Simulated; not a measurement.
PBE exchange is replaced step by step with exact exchange (0 % is PBE, 25 % PBE0; no dispersion term), basis def2-SVP. System: C6H16Si4, a cluster cut from zinc blende SiC (hydrogen-capped). Charge 0, multiplicity 1. Geometry: PBE-D4/def2-SVP.

Geometry of the singlet:

```xyz
26

C     0.723   -0.939   -1.829
C    -1.206   -1.764    0.429
C     1.665   -0.870    1.105
C     1.206    1.764   -0.429
C    -0.723    0.939    1.829
C    -1.665    0.870   -1.104
Si    0.602   -1.820   -0.151
Si    0.134    0.863   -1.712
Si   -1.830    0.023    0.588
Si    1.094    0.933    1.276
H     0.111   -1.483   -2.582
H     1.774   -0.966   -2.191
H    -1.846   -2.320   -0.291
H    -1.300   -2.281    1.408
H     2.731   -0.897    0.787
H     1.613   -1.374    2.095
H     2.265    1.777   -0.769
H     0.882    2.825   -0.349
H    -0.810    0.463    2.830
H    -1.075    1.988    1.941
H    -2.312    0.352   -1.846
H    -2.032    1.918   -1.035
H     1.075   -3.251   -0.270
H     0.240    1.543   -3.059
H    -3.270    0.041    1.050
H     1.955    1.667    2.279
```

```tsv
exact exchange (%)	HOMO (eV)	LUMO (eV)	gap (eV)
0	-6.46	-0.15	6.31
10	-6.95	0.17	7.12
15	-7.20	0.33	7.53
25	-7.70	0.65	8.35
35	-8.20	0.97	9.17
50	-8.97	1.45	10.41
```

Q: Fit a straight line to the column «gap (eV)» against the share of exact exchange and predict its value at 5 %.

A: With x = exact exchange (%) and y = gap (eV): mean x = 22.5, mean y = 8.148; Σ(x − x̄)(y − ȳ) = 134.3, Σ(x − x̄)² = 1638; slope b = 0.08199, intercept a = ȳ − b·x̄ = 6.303. The residuals of the fitted rows reach 0.01. At x = 5 the line gives 6.303 + (0.08199 × 5) = 6.71; the run gave 6.72, 0.01 more than the line.

Timing: 7 timed runs behind this (inputs of 26 atoms) took 16 to 19 s of wall time each (median 17 s), on one NVIDIA H100 GPU, with 2 threads of AMD EPYC 7R13. Of these: PBE-D4/def2-SVP single point, 17 s. Launch command: `dft run in.yaml --threads 2 --pin off --events-out ev --progress --plain --max-ram 32768MiB --backend cuda --devices 0, --max-vram 18GiB`. The hosts and some GPUs were shared, and the program was a development build.
